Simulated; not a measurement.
Consider the redistribution: `[NH2][Ga]([F])[GeH3]` + `BOCN` → `BO[CH2][GeH3]` + `[NH2][Ga]([NH2])[F]`.

Gas-phase electronic energies from the program, PBE0-D4/def2-TZVP geometries. CCSD(T)/CBS is the MP2 limit (def2-TZVPP, def2-QZVPP) plus CCSD(T) − MP2 in def2-TZVPP, frozen cores. DFT in def2-TZVPP. B3LYP here is the variant with VWN-RPA as its local correlation; programs differ in this. For Ga, Ge outer-core shells are correlated without core-valence functions, which leaves a few kJ/mol of doubt a bond. Scalar relativity is left out up to krypton. Each species was taken in one conformer, which may not be the lowest.

Q: Is it downhill or uphill in electronic energy at CCSD(T)/CBS, and by how much? (An estimate is asked.)

A: the program gave: Downhill: ΔE = -0.8 kcal/mol.

Q: What do these levels give: PBE-D4, r2SCAN-D4, PBE0-D4, B3LYP-D4, ωB97X-V, r2SCAN, B3LYP, HF/def2-TZVPP, SCS-MP2/def2-TZVPP, CCSD(T)/def2-TZVPP, HF/def2-QZVPP, MP2/def2-QZVPP? (An estimate is asked.)

A: The calculation gave: PBE-D4 4.5, r2SCAN-D4 2.4, PBE0-D4 3.4, B3LYP-D4 2.4, ωB97X-V 1.1, r2SCAN 2.5, B3LYP 3.0, HF/def2-TZVPP 0.0, SCS-MP2/def2-TZVPP -1.9, CCSD(T)/def2-TZVPP -0.5, HF/def2-QZVPP -0.2, MP2/def2-QZVPP -2.2 kcal/mol.

Largest T1 diagnostic among the species: 0.013.

From PBE to PBE0 (25 % exact exchange), in def2-TZVPP and without D4, ΔE moves by −1.2 kcal/mol.

Wall times of runs on species here (8 to 11 atoms): PBE-D4/def2-TZVPP single point (4 runs), 1.9 to 2.8 s each; r2SCAN-D4/def2-TZVPP single point (4 runs), 2.8 to 4.8 s each; MP2/def2-QZVPP single point (4 runs), 17 to 35 s each; CCSD(T)/def2-TZVPP single point (4 runs), 68 s to 2.9 min each. They ran on 2 to 4 threads of various Arm Neoverse and Intel Xeon processors. The hosts were shared, and the program was a development build.
